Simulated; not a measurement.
Ideal-gas functions of BF2H3Si (`B[SiH](F)F`) at 500 K and 1 bar, from a frequency run at PBE0-D4/def2-TZVP.

Molar mass 79.92 g/mol, point group Cs (symmetry number 1), electronic degeneracy 1, moments of inertia 73.08, 85.14, 139.563 u Å². Harmonic wavenumbers (cm⁻¹, unscaled): 41, 200, 241, 322, 593, 617, 811, 824, 871, 935, 944, 1170, 2219, 2602, 2691.

Use S(trans) = R[1.5 ln M + 2.5 ln T − 1.1517]; rotational temperatures θ = 24.2544 K / I; S(rot) = R[ln(√π/σ · √(T³/θAθBθC)) + 1.5]; for each mode x = 1.438777 ν̃/T, S = R[x/(eˣ − 1) − ln(1 − e⁻ˣ)] and H = RT x/(eˣ − 1); 1 cm⁻¹ = 0.0119627 kJ/mol; R = 8.31446 J/(mol·K).

Q: By hand: the entropy, in J/(mol·K).

A: Translation 174.2. Rotation: θ = 0.3319, 0.2849, 0.1738 K, giving 111.8. Vibration, mode by mode: 26.09, 13.02, 11.52, 9.24, 4.81, 4.55, 2.93, 2.85, 2.56, 2.21, 2.17, 1.29, 0.10, 0.04, 0.03, in all 83.4. Electronic 0.0. Sum 369.4 J/(mol·K).

Q: By hand: H − E and G − E in kJ/mol, counted from the electronic energy.

A: Zero-point energy ½ × 15081 × 0.0119627 = 90.2; thermal vibration 20.6; translation, rotation and pV give 4 RT = 16.6. H − E = 127.4 kJ/mol, and G − E = 127.4 − 500 × 369.4/1000 = -57.3 kJ/mol.

Vibration gives 23 % of the entropy, 26.1 J/(mol·K) of it from the mode under 150 cm⁻¹: soft modes count most, and the harmonic formula is weakest for them.

Wall-clock times of runs on this molecule (7 atoms): PBE0-D4/def2-TZVP relaxation, 40 s; PBE0-D4/def2-TZVP vibrational analysis, 64 s. They ran on 2 threads of Arm Neoverse V1. The hosts were shared, so the times are rough. The program was a development build.
